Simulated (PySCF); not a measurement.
Here is a job for PySCF.
```python
from pyscf import gto, scf, dft

mol = gto.Mole()
mol.atom = '''
    F    -0.103142    1.049189   -0.274174
    O     0.225713   -0.068015    0.392136
    F    -0.063315   -1.188969   -0.236230
    H    -0.537786    0.042571    1.145092
'''
mol.basis = 'def2-svp'
mol.charge = 1
mol.spin = 0
mol.verbose = 4
mol.build()

mf = dft.RKS(mol)
mf.xc = 'pbe0'
mf.kernel()
g = mf.nuc_grad_method()
grad = g.kernel()
```

Question: Give the number of basis functions at the level PySCF with PBE0/def2-SVP, gradient.

Answer: 47

Question: Estimate the HOMO-LUMO gap that PBE0/def2-SVP, gradient returns for this input.

Answer: 8.81 eV

Question: What is the computed total energy (PBE0/def2-SVP, gradient)?

Answer: -274.3406 Eh

Question: What HOMO energy does PBE0/def2-SVP, gradient give?

Answer: -19.97 eV

Question: Predict the Mulliken (on the basis functions themselves) charges in atom order from PBE0/def2-SVP, gradient.

Answer: F1 0.08, O2 0.40, F3 0.10, H4 0.41

Question: Predict the nuclear repulsion energy from PBE0/def2-SVP, gradient.

Answer: 85.5439 Eh
